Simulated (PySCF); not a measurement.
A side-by-side comparison of computed properties.

First species: C3H9NSSi.
Geometry (GFN2-xTB, Å), atoms numbered from 1 in this order:
```xyz
15
C3H9NSSi angstrom
N      3.292    0.107    0.132
C      2.084   -0.095    0.387
C      0.877    0.366   -0.381
C      0.007   -0.820   -0.774
S     -1.496   -0.303   -1.682
Si    -2.771    0.331   -0.082
H      3.471    0.654   -0.711
H      1.871   -0.678    1.280
H      0.302    1.042    0.259
H      1.178    0.913   -1.278
H      0.543   -1.478   -1.458
H     -0.303   -1.393    0.100
H     -2.839   -0.771    0.872
H     -4.024    0.621   -0.750
H     -2.195    1.511    0.560
```

Second species: C3H9NSSi.
SMILES with atom numbers: `[CH3:1]/[N:2]=[CH:3]\[SiH2:4][S:5][CH3:6]` (hydrogens: H7, H8, H9 on C1; H10 on C3; H11, H12 on Si4; H13, H14, H15 on C6)

Levels: PBE0/def2-SVPD for dipole moment, HOMO energy, LUMO energy, HOMO–LUMO gap, static isotropic polarisability and electronic spatial extent ⟨r²⟩ about the centre of nuclear charge; TDDFT PBE0/def2-SVPD for lowest singlet excitation; TDA PBE0/def2-SVPD for lowest triplet excitation (Tamm–Dancoff); GFN2-xTB for rotational constant A and rotational constant C. Geometries: GFN2-xTB. All species are isolated and taken at one optimised geometry, non-relativistic unless stated; the electronic structure was computed with PySCF and density fitting.

Dipoles, sizes and rotational constants follow the conformer. The torsions of the flexible species, by atom-mapped SMILES:
- `[H]/[N:1]=[CH:2]\[CH2:3][CH2:4][S:5][SiH3:6]`: N1–C2–C3–C4 124°, C2–C3–C4–S5 179°, C3–C4–S5–Si6 -80°
- `[CH3:1]/[N:2]=[CH:3]\[SiH2:4][S:5][CH3:6]`: N2–C3–Si4–S5 67°, C3–Si4–S5–C6 171°

```json
{"property": "dipole moment", "column X": "2.19 D", "column Y": "1.71 D"}
{"property": "HOMO energy", "column X": "-6.90 eV", "column Y": "-6.98 eV"}
{"property": "LUMO energy", "column X": "-1.20 eV", "column Y": "-0.47 eV"}
{"property": "HOMO–LUMO gap", "column X": "5.70 eV", "column Y": "6.51 eV"}
{"property": "lowest singlet excitation", "column X": "3.92 eV", "column Y": "5.02 eV"}
{"property": "lowest triplet excitation (Tamm–Dancoff)", "column X": "3.11 eV", "column Y": "4.24 eV"}
{"property": "static isotropic polarisability", "column X": "94.3 au", "column Y": "93.6 au"}
{"property": "electronic spatial extent ⟨r²⟩ about the centre of nuclear charge", "column X": "1167 bohr²", "column Y": "1367 bohr²"}
{"property": "rotational constant A", "column X": "4.754 GHz", "column Y": "5.648 GHz"}
{"property": "rotational constant C", "column X": "1.046 GHz", "column Y": "0.827 GHz"}
```

Task: Which column belongs to which species?

Result: Column X is the second species and column Y the first. The first has 15 atoms and 64 electrons, the second 15 and 64.

Task: How does each property change from the first species to the second?

Result: dipole moment +0.48 D; HOMO energy +0.08 eV; LUMO energy -0.73 eV; HOMO–LUMO gap -0.81 eV; lowest singlet excitation -1.10 eV; lowest triplet excitation (Tamm–Dancoff) -1.13 eV; static isotropic polarisability +0.7 au; electronic spatial extent ⟨r²⟩ about the centre of nuclear charge -200 bohr²; rotational constant A -0.894 GHz; rotational constant C +0.219 GHz.

On the first: The principal polarisabilities are 76.5, 84.0 and 120.3 au; their mean is the isotropic value.

On the second: S1 lies 1.78 eV below the HOMO–LUMO gap. No computed singlet falls in the visible range (750 to 380 nm, 1.65 to 3.26 eV); S1 lies 0.66 eV above its blue end.

Cost: of two timed runs behind this (TDDFT PBE0/def2-SVPD; inputs of 15 atoms), the shorter took 38 s of wall time and the longer 41 s, on one thread of Arm Neoverse V1 (where recorded). Some hosts were shared, so the times are rough.
